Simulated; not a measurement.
Question: All-electron atom: the uranium ion U63+ in [Ar] 3d10 4s1 (the NIST ground configuration). Calculated with a radial shooting solver on a logarithmic mesh with Libxc functionals: Dirac Kohn-Sham, BLYP, spin-unpolarised, spherical densities, finite nucleus; Fermi nuclear charge, rms radius 5.8571 fm. Some entries of the table are withheld. Estimate them.

| orbital | occ. | eigenvalue (eV) | <r^2> (bohr^2) |
|---|---|---|---|
| 1s1/2 | 2 | -119665.4 | 0.0002620 |
| 2s1/2 | 2 | -25519.35 | (1) |
| 2p1/2 | 2 | (2) | 0.002640 |
| 2p3/2 | 4 | (3) | 0.003792 |
| 3s1/2 | 2 | -9150.499 | (4) |
| 3p1/2 | 2 | (5) | (6) |
| 3p3/2 | 4 | (7) | (8) |
| 3d3/2 | 4 | (9) | 0.01993 |
| 3d5/2 | 6 | (10) | 0.02136 |
| 4s1/2 | 1 | -4575.805 | 0.09086 |

Answer: 
(1) 2s1/2 <r^2> (bohr^2): 0.003841
(2) 2p1/2 eigenvalue (eV): -24794.95
(3) 2p3/2 eigenvalue (eV): -20944.65
(4) 3s1/2 <r^2> (bohr^2): 0.02396
(5) 3p1/2 eigenvalue (eV): -8828.155
(6) 3p1/2 <r^2> (bohr^2): 0.02140
(7) 3p3/2 eigenvalue (eV): -7898.387
(8) 3p3/2 <r^2> (bohr^2): 0.02685
(9) 3d3/2 eigenvalue (eV): -7399.989
(10) 3d5/2 eigenvalue (eV): -7207.298

Cost: the run behind this took 0.07 s on one thread (processor not recorded).
